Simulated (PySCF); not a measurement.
## C2H4Si2 (charge 0, multiplicity 1)

All values below come from B3LYP-D3(BJ)/def2-TZVP (PySCF). In this run the bonds changed from the drawn structure [SiH2]=C1C=[SiH]1.

The HOMO comes out as -6.15 eV and the dipole moment is 0.67 D. The LUMO comes out as -1.88 eV and the HOMO–LUMO gap is 4.28 eV. The total energy is -657.5906 Ha and the cost comes out as around 40 core-seconds (rough).

```xyz
8

Si     1.0565    -0.1038    -0.7769
C     -0.3562     0.8811    -0.1812
C     -1.4472     0.5137     0.3522
Si    -0.4746    -1.2559     0.6500
H      1.0068    -0.2952    -2.2386
H      2.3872     0.3485    -0.3258
H     -2.4462     0.8282     0.5913
H      0.2736    -0.9164     1.9290
```
Charge 0, spin multiplicity 1.
